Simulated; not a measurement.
Consider the silylene formation by 1,1-elimination: `C[SiH](O)S[SiH3]` → `CS[SiH3]` + `O[SiH]`.

Calculated with an electronic-structure code (gas phase, PBE0-D4/def2-TZVP geometries, no zero-point term in ΔE). CCSD(T)/CBS is the MP2 limit (def2-TZVPP, def2-QZVPP) plus CCSD(T) − MP2 in def2-TZVPP, frozen cores. This one scheme is used for every species. Functionals use def2-TZVPP. One conformer a species, not always the lowest.

`C[SiH](O)S[SiH3]`:

Z-matrix (Å, degrees):
```
C
Si 1 1.857
H 1 1.093 2 111.3
H 1 1.093 2 110.5 3 120.1
H 1 1.093 2 110.1 3 -120.3
O 2 1.647 1 113.5 3 62.9
S 2 2.143 1 106.2 3 -59.3
H 2 1.481 1 112.2 3 -179.7
H 6 0.959 2 117.3 1 -67.2
Si 7 2.138 2 97.8 1 176.1
H 10 1.485 7 110.4 2 40.6
H 10 1.483 7 106.7 2 160.2
H 10 1.484 7 111.4 2 -80.9
```

`CS[SiH3]`:

Cartesian coordinates in Å:
```
C 0.337 -0.237 -1.467
S -0.677 -1.108 -0.238
Si -0.366 0.175 1.427
H -0.037 0.772 -1.641
H 0.264 -0.804 -2.394
H 1.382 -0.199 -1.158
H -1.144 -0.401 2.550
H -0.834 1.556 1.134
H 1.076 0.246 1.787
```

`O[SiH]`:

Z-matrix (Å, degrees):
```
O
Si 1 1.657
H 1 0.961 2 114.2
H 2 1.532 1 94.4 3 180.0
```

CCSD(T)/CBS gives +325.7 kJ/mol.

(1) Another level gave +330.5 kJ/mol. Which?
A. RPA@PBE/def2-TZVPP
B. SCS-MP2/def2-TZVPP
C. CCSD/def2-TZVPP
D. ωB97X-V/def2-TZVPP

Largest T1 diagnostic among the species: 0.016.

Answers

(1) D. ωB97X-V 330.5, SCS-MP2/def2-TZVPP 323.1, CCSD/def2-TZVPP 315.3, RPA@PBE/def2-TZVPP 292.2 kJ/mol.

From BLYP to BHLYP (50 % exact exchange), in def2-TZVPP and without D4, ΔE moves by +43.0 kJ/mol. At CCSD(T), def2-SVP lies −28.1 kJ/mol from the extrapolated value and def2-TZVPP −7.8 kJ/mol.

CCSD(T)/CBS has its own doubt, a few kJ/mol and more with outer-core shells, so smaller differences from it don't rank the levels.

Wall-clock times of runs on species here (4 to 13 atoms): CCSD(T)/def2-SVP single point (3 runs), 0.2 to 3.2 s each; PBE0-D4/def2-TZVPP single point (3 runs), 0.3 to 2.5 s each; PBE0-D4/def2-TZVP relaxation (3 runs), 2.1 to 32 s each; CCSD(T)/def2-QZVPP single point, 8.5 s; CCSD(T)/def2-TZVPP single point (3 runs), 1 s to 2.2 min each; PBE0-D4/def2-TZVP vibrational analysis (3 runs), 6 s to 2.1 min each. They ran on 4 threads of Arm Neoverse V2 or Intel Xeon 6975P-C. The hosts were shared, and the program was a development build.
